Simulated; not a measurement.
Reactions of CH7AlFNSi, SMILES `[F][AlH][NH]C[SiH3]`.

Calculated with an electronic-structure code (gas phase, PBE0-D4/def2-TZVP geometries, no zero-point term in ΔE). CCSD(T)/CBS is the MP2 limit (def2-TZVPP, def2-QZVPP) plus CCSD(T) − MP2 in def2-TZVPP, frozen cores. This one scheme is used for every species. DFT in def2-TZVPP. For Se outer-core shells are correlated without core-valence functions, which leaves a few kJ/mol of doubt a bond. Scalar relativity is left out up to krypton. Each species was taken in one conformer, which may not be the lowest.

| reaction | PBE-D4 (kJ/mol) |
| --- | --- |
| `[F][AlH][NH]C[SiH3]` + `C[SeH]` → `C[Se][AlH][F]` + `NC[SiH3]` | -24 |
| `[F][AlH][NH]C[SiH3]` + CH₄ → `[CH3][AlH][NH]C[SiH3]` + H–F | 184 |
| `[F][AlH][NH]C[SiH3]` + H₂S → `[SiH3]C[NH][AlH][SH]` + H–F | 66 |
| `[F][AlH][NH]C[SiH3]` + `O[Si](O)(O)O` → `O[Si](O)(O)[O][AlH][F]` + `NC[SiH3]` | -55 |
| `[F][AlH][NH]C[SiH3]` + H₂S → `[F][AlH][SH]` + `NC[SiH3]` | -22 |
| `[F][AlH][NH]C[SiH3]` → `C[NH][AlH][F]` + `[SiH2]` | 228 |
| `[F][AlH][NH]C[SiH3]` + `O[SiH3]` → `[F][AlH][O][SiH3]` + `NC[SiH3]` | -59 |
| `[F][AlH][NH]C[SiH3]` + PH₃ → `[F][AlH][PH2]` + `NC[SiH3]` | 40 |

(1) Give the CCSD(T)/CBS values in the same order. (Best estimate.)

Largest T1 diagnostic: 0.014, for `[SiH2]`.

## Answers

(1) Computed: -22, 192, 72, -64, -19, 222, -69, 49 kJ/mol.

Wall-clock times of runs on species here: PBE0-D4/def2-TZVP vibrational analysis (17 runs), 0.9 s to 4.1 min each. They ran on 2 to 4 threads of various AMD EPYC, Arm Neoverse and Intel Xeon processors (where recorded), plus one NVIDIA H100 GPU for one of the runs. Some shared hosts and GPUs; development build.
